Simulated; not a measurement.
Kinetic energies: the exact non-interacting value of the Kohn-Sham orbitals and orbital-free approximations, as 100 (|E| - |E exact|)/|E exact|, negative where the magnitude is too small. Species: H 1s1; B+ [He] 2s2. Method: non-relativistic Kohn-Sham, exchange-only B88, spin-polarised, spherical densities, point nucleus; computed with a radial shooting solver on a logarithmic mesh with Libxc functionals. Every spin shell is full or empty, so the densities are truly spherical. Functionals are evaluated on that one density, not self-consistently.

functional,H,B+
exact (hartree),0.497914,24.2296
Thomas-Fermi,-9.18,-10.36
von Weizsacker,0.00,-8.18
TF + vW/5,+10.82,+8.01
LC94,+1.51,-0.16
APBEK,+1.39,-0.14
revAPBEK,+2.28,+0.66
Pearson,-3.04,-4.38
PG1,+53.98,+45.48
DePristo-Kress,+1.85,-1.60

Run times: of two timed runs behind this, the shorter took 0.1 s of wall time and the longer 0.13 s, on one thread (processor not recorded).
